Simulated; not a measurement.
Reactions of C2H5F2Ga (`C[CH2][Ga]([F])[F]`).

Isolated molecules relaxed with PBE0-D4/def2-TZVP; ΔE leaves out vibrations. CBS: MP2 limit from def2 TZ/QZ plus the TZ coupled-cluster correction, frozen cores. This one scheme is used for every species, atoms too. Functionals use def2-TZVPP. Open shells (•) are unrestricted, without spin–orbit coupling. Spin–orbit coupling would lower the free atoms: a little for C, F; clearly for Ga. Elements past krypton have def2 core potentials. Bonds to Br, Ga, I are less sure, by a few kJ/mol each and by 10 to 20 or more in all where they break to atoms, as the def2 sets lack core-valence functions. Scalar relativity is left out up to krypton. Each species was taken in one conformer, which may not be the lowest.

| reaction | ωB97X-V (eV) | PBE0-D4 (eV) | CCSD(T)/CBS(def2) (eV) |
| --- | --- | --- | --- |
| `C[CH2][Ga]([F])[F]` + CH₃SH → `C[S][Ga]([F])[F]` + `CC` | -0.88 | -0.91 | -0.86 |
| `C[CH2][Ga]([F])[F]` + HBr → `[F][Ga]([F])[Br]` + `CC` | -1.20 | -1.19 | -1.13 |
| `C[CH2][Ga]([F])[F]` + `C#C` → `C#[C][Ga]([F])[F]` + `CC` | -0.37 | -0.34 | -0.33 |
| `C[CH2][Ga]([F])[F]` → 2 C• + 2 F• + Ga• + 5 H• | 38.83 | 38.67 | 38.90 |
| `C[CH2][Ga]([F])[F]` + H₂S → `C[CH2][Ga]([F])[SH]` + H–F | 0.04 | -0.10 | -0.09 |
| `C[CH2][Ga]([F])[F]` + HI → `[F][Ga]([F])[I]` + `CC` | -1.25 | -1.27 | -1.21 |
| `C[CH2][Ga]([F])[F]` + SiH₄ → `[F][Ga]([F])[SiH3]` + `CC` | -0.39 | -0.45 | -0.34 |
| `C[CH2][Ga]([F])[F]` + `C#N` → `CCC#N` + `[F][GaH][F]` | -0.10 | -0.10 | 0.04 |
| `C[CH2][Ga]([F])[F]` + `C1NCS1` → `CN1CSC1` + `[CH3][Ga]([F])[F]` | -0.03 | -0.02 | -0.01 |
| `C[CH2][Ga]([F])[F]` → `[F][GaH][F]` + `C=C` | 1.54 | 1.62 | 1.49 |

Largest T1 diagnostic: 0.015, for `[F][Ga]([F])[SiH3]`.

Wall times of runs on species here (2 to 12 atoms): PBE0-D4/def2-TZVPP single point (22 runs), 0.15 to 5.5 s each; wB97X-V/def2-TZVPP single point (22 runs), 0.4 to 12 s each; PBE0-D4/def2-TZVP relaxation (22 runs), 0.6 to 66 s each; CCSD(T)/def2-TZVPP single point (22 runs), 0.25 s to 6.3 min each; PBE0-D4/def2-TZVP vibrational analysis (21 runs), 1.2 s to 3.8 min each. They ran on 2 to 4 threads of various AMD EPYC, Arm Neoverse and Intel Xeon processors (where recorded). Some hosts were shared, so the times are rough. The program was a development build.
